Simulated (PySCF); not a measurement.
Isomers of C4H5F3O3, mass 158.019 u with the commonest isotopes. Method used: PBE0/pcSseg-1 in PySCF (dipole) on a GFN2-xTB geometry, gas phase. One conformer each, none proved a minimum here; rigid rotors.

Question: Order these by rotational constant B, largest first.
A. `[F:1][C:2]([F:3])([F:4])[CH:5]1[O:6][CH2:7][O:8][CH2:9][O:10]1` with C2–C5–O6–C7 174°, C5–O6–C7–O8 -55°, O6–C7–O8–C9 56°, C7–O8–C9–O10 -56°
B. `[F:1][C:2]([F:3])([F:4])[O:5][CH:6]1[O:7][CH2:8][CH2:9][O:10]1` with C2–O5–C6–O7 -152°, O5–C6–O7–C8 -85°, C6–O7–C8–C9 -20°, O7–C8–C9–O10 1°, C8–C9–O10–C6 18°
C. `[O:1]=[C:2]([OH:3])[CH2:4][CH2:5][O:6][C:7]([F:8])([F:9])[F:10]` with O1–C2–O3–H 0°, O1–C2–C4–C5 0°, C2–C4–C5–O6 180°, C4–C5–O6–C7 180°

Answer: A (954.5 MHz), B (861.2 MHz), C (513.7 MHz).

Question: Order these by dipole moment, largest first.
A. `[F:1][C:2]([F:3])([F:4])[O:5][CH:6]1[O:7][CH2:8][CH2:9][O:10]1` with C2–O5–C6–O7 -152°, O5–C6–O7–C8 -85°, C6–O7–C8–C9 -20°, O7–C8–C9–O10 1°, C8–C9–O10–C6 18°
B. `[O:1]=[C:2]([OH:3])[CH2:4][CH2:5][O:6][C:7]([F:8])([F:9])[F:10]` with O1–C2–O3–H 0°, O1–C2–C4–C5 0°, C2–C4–C5–O6 180°, C4–C5–O6–C7 180°
C. `[F:1][C:2]([F:3])([F:4])[CH:5]1[O:6][CH2:7][O:8][CH2:9][O:10]1` with C2–C5–O6–C7 174°, C5–O6–C7–O8 -55°, O6–C7–O8–C9 56°, C7–O8–C9–O10 -56°

Answer: A (3.93 D), C (3.52 D), B (3.34 D).

Question: Order these by rotational constant C, smallest first.
A. `[F:1][C:2]([F:3])([F:4])[O:5][CH:6]1[O:7][CH2:8][CH2:9][O:10]1` with C2–O5–C6–O7 -152°, O5–C6–O7–C8 -85°, C6–O7–C8–C9 -20°, O7–C8–C9–O10 1°, C8–C9–O10–C6 18°
B. `[F:1][C:2]([F:3])([F:4])[CH:5]1[O:6][CH2:7][O:8][CH2:9][O:10]1` with C2–C5–O6–C7 174°, C5–O6–C7–O8 -55°, O6–C7–O8–C9 56°, C7–O8–C9–O10 -56°
C. `[O:1]=[C:2]([OH:3])[CH2:4][CH2:5][O:6][C:7]([F:8])([F:9])[F:10]` with O1–C2–O3–H 0°, O1–C2–C4–C5 0°, C2–C4–C5–O6 180°, C4–C5–O6–C7 180°

Answer: C (491.3 MHz), A (816.1 MHz), B (833.7 MHz).

| SMILES | point group | Ia (u·Å²) | Ib (u·Å²) | Ic (u·Å²) | κ | μa (D) | μb (D) | μc (D) |
| --- | --- | --- | --- | --- | --- | --- | --- | --- |
| FC(F)(F)C1OCOCO1 | Cs | 181.88 | 529.48 | 606.16 | -0.88 | 2.72 | 0.00 | 2.24 |
| FC(F)(F)OC1OCCO1 | C1 | 172.51 | 586.83 | 619.25 | -0.96 | 3.84 | 0.41 | 0.71 |
| O=C(O)CCOC(F)(F)F | Cs | 137.90 | 983.74 | 1028.56 | -0.99 | 3.14 | 1.13 | 0.00 |

Time and hardware: 3 timed runs behind this (PBE0/pcSseg-1 NMR shielding; inputs of 15 atoms) took 27 to 52 s of wall time each, on one thread of Arm Neoverse V1 or Arm Neoverse V2 (where recorded). Some hosts were shared with other jobs.
